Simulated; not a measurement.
Computed with an electronic-structure code on PBE0-D4/def2-TZVP structures; ΔE is electronic, products minus reactants. CBS: MP2 limit from def2 TZ/QZ plus the TZ coupled-cluster correction, frozen cores. Functionals use def2-TZVPP. For Ge outer-core shells are correlated without core-valence functions, which leaves a few kJ/mol of doubt a bond. Scalar relativity is left out up to krypton. One conformer a species, not always the lowest.

`[OH][GeH]([F])[SiH2]Cl` + `CCOCN` → `N[CH2][GeH]([OH])[F]` + `CCO[SiH2]Cl`  (formal exchange of groups at a Ge–Si bond)

CCSD(T)/CBS gives -132.2 kJ/mol.

Q: Another level gave -128.4 kJ/mol. Which?
A. ωB97X-V/def2-TZVPP
B. HF/def2-TZVPP
C. PBE-D4/def2-TZVPP
D. B2PLYP/def2-TZVPP

A: D. B2PLYP -128.4, ωB97X-V -122.1, HF/def2-TZVPP -138.0, PBE-D4 -102.9 kJ/mol.

Largest T1 diagnostic among the species: 0.012.

From PBE to PBE0 (25 % exact exchange), in def2-TZVPP and without D4, ΔE moves by −9.2 kJ/mol.

CCSD(T)/CBS has its own doubt, a few kJ/mol and more with outer-core shells, so smaller differences from it don't rank the levels.

Wall-clock times of runs on species here (9 to 14 atoms): PBE-D4/def2-TZVPP single point (4 runs), 2.1 to 4.7 s each; CCSD(T)/def2-TZVPP single point (4 runs), 2.1 to 6.1 min each. They ran on 4 threads of various Arm Neoverse and Intel Xeon processors. The hosts were shared, so the times are rough. The program was a development build.
